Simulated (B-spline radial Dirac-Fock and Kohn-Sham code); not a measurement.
Scattering functions of Db⁵⁺

System: Db⁵⁺, configuration [Rn] 5f14 (predicted ground configuration).

Method: Dirac-Fock orbitals of the configuration average with a finite nucleus. Computed with an atomic code on a B-spline grid. f₀ is the Fourier transform of the spherical electron density, S the Waller-Hartree incoherent function, and s = sin θ/λ.

```csv
s (Å⁻¹),f₀,S
0,100.000,0.000
0.05,99.280,0.739
0.1,97.203,2.735
0.15,93.995,5.464
0.2,89.973,8.407
0.25,85.477,11.258
0.3,80.815,13.939
0.35,76.225,16.488
0.4,71.867,18.943
0.45,67.828,21.314
0.5,64.139,23.592
0.6,57.773,27.854
0.7,52.555,31.787
0.8,48.224,35.450
0.9,44.568,38.850
1,41.431,42.004
1.1,38.693,44.950
1.2,36.260,47.715
1.4,32.031,52.683
1.6,28.368,56.810
1.8,25.128,60.163
2,22.298,62.969
2.5,17.128,68.787
3,14.225,73.720
3.5,12.460,77.853
4,11.019,81.132
5,8.388,85.704
6,6.475,88.779
```

f₀ starts at the number of electrons, 100, and has fallen to half at s ≈ 0.76 Å⁻¹. The sum of ⟨r²⟩ over the electrons is 39.45 bohr².
